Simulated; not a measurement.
Consider the cleavage of the Si–Si bond: `[SiH3][SiH2]SCS` + `C[O][Al]([OH])[OH]` → `C[O][Al]([OH])[O][SiH3]` + `[SiH3]SCS`.

Calculated with an electronic-structure code (gas phase, PBE0-D4/def2-TZVP geometries, no zero-point term in ΔE). CCSD(T)/CBS is the MP2 limit (def2-TZVPP, def2-QZVPP) plus CCSD(T) − MP2 in def2-TZVPP, frozen cores. DFT in def2-TZVPP. One conformer a species, not always the lowest.

`[SiH3][SiH2]SCS`:

Cartesian coordinates in Å:
```
Si -1.673 -1.247 -0.268
Si 0.581 -1.272 0.383
S 1.848 0.119 -0.649
C 1.336 1.666 0.142
S -0.431 2.034 0.121
H -1.816 -0.604 -1.601
H -2.162 -2.652 -0.381
H -2.521 -0.540 0.725
H 1.197 -2.583 0.044
H 0.710 -1.038 1.850
H 1.612 1.657 1.197
H 1.896 2.461 -0.349
H -0.576 1.998 -1.214
```

`C[O][Al]([OH])[OH]`:

Cartesian coordinates in Å:
```
C -1.288 -1.163 0.580
O -0.736 0.113 0.420
Al 0.666 0.702 -0.288
O 0.998 2.358 -0.285
O 1.748 -0.376 -1.008
H -0.662 -1.950 0.144
H -2.273 -1.208 0.103
H -1.420 -1.383 1.645
H 0.408 2.996 0.113
H 2.559 -0.090 -1.424
```

`C[O][Al]([OH])[O][SiH3]`:

Z-matrix (Å, degrees):
```
C
O 1 1.399
H 1 1.095 2 110.0
H 1 1.096 2 112.5 3 120.6
H 1 1.095 2 110.0 3 -118.8
Al 2 1.677 1 134.1 3 -120.6
O 6 1.675 2 120.8 1 -0.0
O 6 1.686 2 120.2 1 180.0
Si 7 1.623 6 164.7 2 -179.9
H 8 0.956 6 121.9 2 0.2
H 9 1.487 7 109.6 6 -177.9
H 9 1.488 7 110.6 6 -58.2
H 9 1.487 7 110.5 6 62.3
```

`[SiH3]SCS`:

Cartesian coordinates in Å:
```
Si 0.387 0.108 1.612
S -0.625 1.258 0.119
C -0.085 0.386 -1.379
S -0.291 -1.403 -1.389
H 1.775 -0.176 1.165
H 0.396 0.995 2.803
H -0.299 -1.160 1.955
H -0.629 0.843 -2.205
H 0.981 0.553 -1.541
H -1.611 -1.403 -1.140
```

| level | ΔE (kJ/mol) |
| --- | --- |
| CAM-B3LYP-D4 | -111.0 |
| HF/def2-SVP | -133.7 |

What does CCSD(T)/CBS give? (Estimate.)

Computed: -102.3 kJ/mol. The listed levels differ from it by -8.7, -31.4 kJ/mol.

Largest T1 diagnostic among the species: 0.012.

From r2SCAN to r2SCAN0 (25 % exact exchange), in def2-TZVPP and without D4, ΔE moves by −4.3 kJ/mol. In def2-TZVPP, CCSD(T) changes the Hartree–Fock value by +37.2 kJ/mol (the triples alone add +5.6 kJ/mol) and MP2 changes it by +32.5 kJ/mol. Leaving LDA and LC-ωPBE aside and taking each functional with its dispersion term where it has one, the values, not all of them listed here, spread over 40.9 kJ/mol, from BHLYP-D4 to revPBE-D4. LDA lies +4.0 kJ/mol from PBE without D4.

CCSD(T)/CBS has its own doubt, a few kJ/mol and more with outer-core shells, so smaller differences from it don't rank the levels.

Wall times of runs on species here (10 to 13 atoms): revPBE-D4/def2-TZVPP single point (4 runs), 1.6 to 3.5 s each on 2 to 4 threads, plus one NVIDIA H100 GPU for one of the runs; PBE0-D4/def2-TZVPP single point (4 runs), 2.6 to 5.5 s each on 2 to 4 threads, plus one NVIDIA H100 GPU for one of the runs; B3LYP-D4/def2-TZVPP single point (4 runs), 3.9 to 8.5 s each on 2 to 4 threads, plus one NVIDIA H100 GPU for one of the runs; CCSD(T)/def2-TZVPP single point (4 runs), 6 s to 7.9 min each on 2 to 4 threads, plus one NVIDIA H100 GPU for one of the runs. They ran on various AMD EPYC, Arm Neoverse and Intel Xeon processors. The hosts and some GPUs were shared with other jobs. The program was a development build.
